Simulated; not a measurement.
The numbers below are computed, except where a source is named.
Exchange energies: the exact (Fock) value of the Kohn-Sham orbitals and density-functional approximations, as 100 (|E| - |E exact|)/|E exact|, negative where the magnitude is too small. Species: Ba [Xe] 6s2; Fm93+ [He] 2s2 2p3. Level of theory: non-relativistic Kohn-Sham, exchange-only LDA, spin-polarised, spherical densities, point nucleus (a radial shooting solver on a logarithmic mesh with Libxc functionals). Every spin shell is full or empty, so the densities are truly spherical. Functionals are evaluated on that one density, not self-consistently.

| functional | Ba | Fm93+ |
|---|---|---|
| exact (hartree) | -188.909 | -126.014 |
| LDA | -4.64 | -9.43 |
| B88 | +0.03 | -0.31 |
| RPBE | -0.24 | -0.16 |
| WC | -0.81 | -2.26 |
| AM05 | -4.35 | -7.86 |
| APBE | +0.30 | +0.17 |
| revTPSS | -0.93 | -0.59 |
| SCAN | +0.13 | +0.01 |
| TASK | -2.22 | -2.51 |
| MVS | +0.04 | -0.48 |

Of two timed runs behind this, the shorter took 0.07 s of wall time and the longer 0.26 s, on one thread (processor not recorded).
